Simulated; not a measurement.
Polarisability of neutral praseodymium, [Xe] 4f3 6s2, at imaginary frequency. Calculated with a radial shooting solver on a logarithmic mesh with Libxc functionals: scalar-relativistic Kohn-Sham, LB94 model potential, spin-polarised, spherical densities, finite nucleus; open shells are filled with parallel spins first (spin-orbit coupling, left out, can overturn this in heavy ions); Fermi nuclear charge, rms radius 4.8919 fm. Response by self-consistent Sternheimer equations with the Hartree and adiabatic LDA kernel, the relativistic mass of each level held fixed and spin-orbit coupling left out.

w (hartree),alpha1(iw) (bohr^3)
0.00266,157.3
0.0143,155.2
0.0360,144.5
0.0697,118.7
0.118,82.99
0.186,51.49
0.280,30.73
0.413,18.73
0.605,11.80
0.892,7.432
1.35,4.429
2.12,2.380
3.59,1.109
6.94,0.4059
17.5,0.08848

Static values: alpha1 = 157.3 bohr^3 (23.31 angstrom^3; uncoupled 293.6). C6 = 2429, triple-dipole C9 = 273700 atomic units. One-pole (London) frequency 4 C6 / (3 alpha1^2) = 0.131 hartree, against 0.222 for minus the highest occupied eigenvalue. Recommended static value: 216 bohr^3 (Schwerdtfeger and Nagle, 2023 table).

The calculation behind this took 3.1 s (wall time) on one thread (processor not recorded).
